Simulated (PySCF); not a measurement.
TPSSh on Po⁺ (polonium, charge +1)

Configuration: [Xe] 4f14 5d10 6s1 6p4, high-spin 4P determinant (an excited configuration). Calculation: PySCF 2.14, in aug-cc-pwCVTZ-DK3 with one added diffuse shell each of s, d, f type (12s10p9d6f1g, 138 functions); scalar relativity by spin-free X2C-1e.

```json
{
  "Total energy": "-22194.02 hartree",
  "One-electron energy": "-30283.42 hartree",
  "Hartree (Coulomb) energy": "8501.28 hartree",
  "Exchange-correlation energy": "-411.88 hartree",
  "⟨S²⟩": "3.7554",
  "⟨L²⟩": "2.020",
  "Sum of ⟨r⟩": "47.76 bohr",
  "Sum of ⟨r²⟩": "64.13 bohr²",
  "Traceless quadrupole moment −½Σ⟨3z² − r²⟩ along its main axis": "-2.78 e·bohr²",
  "Langevin diamagnetic susceptibility": "-50.8 ×10⁻⁶ cm³/mol",
  "Time after the integrals": "about 23 core-seconds"
}
```

```tsv
shell	electrons	mean orbital energy (hartree)	spread (hartree)	rms radius, mean of both spins (bohr)
1s α	1	-3416.09974	0	0.0175
1s β	1	-3416.09582	0	0.0175
2s α	1	-617.41509	0	0.0706
2s β	1	-617.41361	0	0.0706
2p α	3	-529.83041	0.00196	0.0653
2p β	3	-529.82863	0.00095	0.0653
3s α	1	-150.55036	0	0.180
3s β	1	-150.54821	0	0.180
3p α	3	-125.40028	0.00405	0.183
3p β	3	-125.39825	0.00301	0.183
3d α	5	-99.11595	0.00358	0.168
3d β	5	-99.11440	0.00289	0.168
4s α	1	-35.51005	0	0.393
4s β	1	-35.50660	0	0.393
4p α	3	-27.19434	0.00778	0.420
4p β	3	-27.19118	0.00633	0.420
4d α	5	-17.40494	0.00771	0.445
4d β	5	-17.40160	0.00656	0.445
4f α	7	-6.84401	0.00838	0.468
4f β	7	-6.84006	0.00697	0.468
5s α	1	-6.78139	0	0.860
5s β	1	-6.77122	0	0.860
5p α	3	-4.39624	0.01694	0.975
5p β	3	-4.38684	0.01195	0.975
5d α	5	-1.63953	0.02207	1.25
5d β	5	-1.61649	0.01266	1.25
6s α	1	-1.01556	0	2.14
6p α	3	-0.55579	0.03568	2.72
6p β	1	-0.47627	0	2.72
```

Spin-orbit coupling is strong in this species (close to jj coupling), so the high-spin LS determinant is a model state, not a physical level.

Densities and radii are taken from the X2C orbitals without a picture-change correction, which distorts them close to the nucleus.
